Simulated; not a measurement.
Basis sets compared for C₆H₁₀MnO₆ (relaxed from a model of cis-Mn(H2O)2(malonaldehydate)2, whose bonding it doesn't keep). The state is a sextet with charge 0. Geometry r2SCAN-D4/def2-SVP. The program on 2 threads of AMD EPYC 7R13 on a shared host and a share (18 GiB) of an NVIDIA H100 80GB HBM3; times are rough, and most runs start from earlier orbitals.

```
atom    x (Å)    y (Å)    z (Å)
  C1  -1.0735  -1.2031   2.1579
  C2  -2.2710  -0.5022   2.3445
  C3  -2.6239   0.6601   1.6252
  C4   1.8077  -0.5679  -2.2701
  C5   0.8915  -0.5055  -3.3287
  C6  -0.4376  -0.0609  -3.1898
 Mn7  -0.2406   0.4889  -0.2356
  O8   2.4769  -0.0094   1.4879
  O9   0.9669   1.9739   0.7569
 O10  -0.1620  -0.9495   1.3071
 O11  -1.9618   1.2143   0.7084
 O12   1.5920  -0.2499  -1.0604
 O13  -1.0003   0.3367  -2.1325
 H14   2.5742  -0.2208   0.5352
 H15   1.7211  -0.5855   1.7171
 H16   1.6611   1.3625   1.1676
 H17   0.5155   2.4073   1.4943
 H18  -0.8921  -2.0690   2.8303
 H19  -2.9557  -0.8538   3.1201
 H20  -3.5860   1.1437   1.9087
 H21   2.8286  -0.9334  -2.5131
 H22   1.2294  -0.8173  -4.3198
 H23  -1.0604  -0.0594  -4.1113
```

Single mean-field runs in def2-TZVP are fitted with def2-universal-jkfit. In the sextet geometry the species has come apart into loosely held pieces.

Binding counts from free atoms (C triplet, Mn sextet, O triplet, H doublet) in the same basis, without a counterpoise term.

| level | functions | energy (Eh) | HOMO (eV) | LUMO (eV) | binding per atom (eV) | wall time |
| --- | --- | --- | --- | --- | --- | --- |
| PBE-D4/def2-SVP | 249 | -1835.5139 | -3.87 | -2.56 | 4.70 | 6 s |
| PBE0-D4/def2-SVP | 249 | -1835.5532 | -6.05 | -1.52 | 4.53 | 12 s |

(1) Estimate the rows for PBE-D4/def2-TZVP (with forces), PBE0-D4/def2-TZVP.

Answers

(1) 
```json
{"level": "PBE-D4/def2-TZVP (with forces)", "functions": "477", "energy (Eh)": "-1836.4520", "HOMO (eV)": "-4.05", "LUMO (eV)": "-2.82", "binding per atom (eV)": "4.61", "wall time": "13 s"}
{"level": "PBE0-D4/def2-TZVP", "functions": "477", "energy (Eh)": "-1836.4795", "HOMO (eV)": "-6.14", "LUMO (eV)": "-1.72", "binding per atom (eV)": "4.45", "wall time": "13 s"}
```
